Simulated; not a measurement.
Coherent X-ray form factor from a spherical all-electron density. Calculated with a radial shooting solver on a logarithmic mesh with Libxc functionals: scalar-relativistic Kohn-Sham, MS2 meta-GGA, spin-polarised, spherical densities, finite nucleus; meta-GGA in the generalised Kohn-Sham scheme; Fermi nuclear charge, rms radius of each element as measured or else 0.836 A^(1/3) + 0.57 fm.

sin(theta)/lambda (1/angstrom)  f0 (electrons)
0.05                                    97.047
0.1                                     94.362
0.15                                    90.396
0.2                                     85.702
0.25                                    80.776
0.3                                     75.971
0.4                                     67.395
0.5                                     60.378
0.6                                     54.632
0.8                                     45.733
1                                       39.151
1.25                                    32.907
1.5                                     27.888
2                                       20.249

The species is in the configuration that NIST lists as its ground one. Which atom or ion scatters so?

Answer. The fermium ion Fm2+, [Rn] 5f12. Extrapolating in s^2 from the first two rows gives f0(0) = 97.9, near the electron count 98; among species with that count, the fall with angle is slower the higher Z, and the table is that of Z = 100; from so few rows the species is fixed only to a neighbour or two.

The calculation behind this took 0.3 s (wall time) on one thread (processor not recorded).
